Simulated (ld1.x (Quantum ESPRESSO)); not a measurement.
**Building the PAW potential for lead (LDA (PZ), scalar-relativistic).**

* Element: Pb (Z = 82)
* Generator: ld1.x (Quantum ESPRESSO) 7.5
* Type: PAW
* Functional: LDA (PZ)
* Relativity: scalar-relativistic
* Frozen core: [Xe] 4f14 5d10
* Valence charge: 4
* Reference configuration: 6s2 6p2
* Partial waves: 6s (bound): rcut 1.35, rcutus 1.60 bohr; 6s channel at -0.25 Ry: rcut 1.35, rcutus 1.60 bohr; 6p (bound): rcut 2.35, rcutus 2.50 bohr; 6p channel at 0.25 Ry: rcut 2.35, rcutus 2.50 bohr
* Local potential: all-electron potential smoothed inside 1.70 bohr (lloc = -1)
* Core correction: Bessel-smoothed model core inside 1.05 bohr
* Augmentation charge: BG, radius 1.20 bohr

All-electron outer shells of the reference configuration (LDA (PZ), scalar-relativistic, ld1.x):

```
shell  level (eV)  outermost node (bohr)  outermost maximum (bohr)
   5p      -85.96                   0.49                      0.88
   5d      -21.29                   0.52                      1.07
   6s      -12.32                   1.01                      1.95
   6p       -3.71                   1.18                      2.63
```

(1) Does the generator finish with these settings?

Results:

(1) No. ld1.x (Quantum ESPRESSO) 7.5 stopped with "new_paw_hamiltonian: negative rho": the spherical valence density built from the smooth waves and the augmentation charge turned negative at some radius.

Time and hardware: the run behind this lasted 0.26 s of wall time on one thread (processor not recorded).
